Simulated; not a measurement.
Question: Valence configurations of Sg (all share [Rn]). Calculated with a radial shooting solver on a logarithmic mesh with Libxc functionals: scalar-relativistic Kohn-Sham, r2SCAN, spin-polarised, spherical densities, finite nucleus; open shells are filled with parallel spins first (spin-orbit coupling, left out, can overturn this in heavy ions); meta-GGA in the generalised Kohn-Sham scheme; Fermi nuclear charge, rms radius 5.97 fm (estimated from 0.836 A^(1/3) + 0.57 fm). Order these by energy: 5f14 6d6; 5f13 6d5 7s2; 5f12 6d4 7s2 7p2; 5f14 6d4 7s2; 5f14 6d4 7s1 7p1; 5f12 6d4 7s1 7p3; 5f13 6d4 7s2 7p1; 5f12 6d2 7s1 7p5; 5f14 6d3 7s2 7p1; 5f12 6d2 7p6.

Answer: From the lowest, in eV above it: 5f14 6d4 7s2 0.000; 5f14 6d4 7s1 7p1 3.582; 5f14 6d3 7s2 7p1 4.018; 5f14 6d6 7.075; 5f13 6d5 7s2 26.843; 5f13 6d4 7s2 7p1 32.147; 5f12 6d4 7s2 7p2 71.625; 5f12 6d4 7s1 7p3 76.137; 5f12 6d2 7s1 7p5 102.46; 5f12 6d2 7p6 113.90. NIST lists [Rn] 5f14 6d4 7s2 as the ground configuration; this level of theory agrees among the configurations tried. The energies are those of spherical high-spin densities, not of single terms.

Timing: 10 timed runs behind this took 0.32 to 0.36 s of wall time each (median 0.34 s), on one thread (processor not recorded).
